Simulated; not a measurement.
GaMe2F (C2H6FGa). Charge 0, multiplicity 1. Geometry relaxed at B3LYP-D4/def2-SVP.

```csv
atom,x (Å),y (Å),z (Å)
Ga1,-0.334,0.376,0.181
C2,-1.086,-0.678,-1.300
H3,-1.237,-1.724,-0.985
H4,-0.405,-0.687,-2.166
H5,-2.055,-0.258,-1.607
C6,1.385,0.339,1.138
H7,2.199,0.662,0.468
H8,1.625,-0.678,1.486
H9,1.350,1.019,2.002
F10,-1.442,1.628,0.782
```

Q: Estimate the harmonic wavenumbers at RKS B3LYP-D4/def2-SVP (unscaled). Is this a minimum?

A: 56i, 53i, 141, 157, 193, 531, 598, 646, 669, 707, 732, 776, 1218, 1218, 1424, 1428, 1428, 1437, 3031, 3033, 3120, 3120, 3147, 3147 cm⁻¹. No: 2 imaginary modes, a saddle point. Zero-point energy 190.8 kJ/mol. Run time 65 s (4 threads of Arm Neoverse V1 on a shared host).
